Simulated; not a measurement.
Harmonic frequencies (cm⁻¹) at PBE0-D4/def2-TZVP from the program: 372, 380, 546, 649, 668, 716, 751, 974, 1298, 1712, 2265, 2283.

**Question.** Which molecule is it?
A. `F[SiH]1C=N1`
B. `[Cl][Al]1[CH2][O]1`
C. `FC1=N[SiH2]1`
D. `C1[O][Zn][S]1`

**Answer.** C.

Wall-clock times of runs on species here: PBE0-D4/def2-TZVP vibrational analysis (4 runs), 50 s to 1.7 min each. They ran on 2 threads of various AMD EPYC and Arm Neoverse processors. Shared hosts; development build.
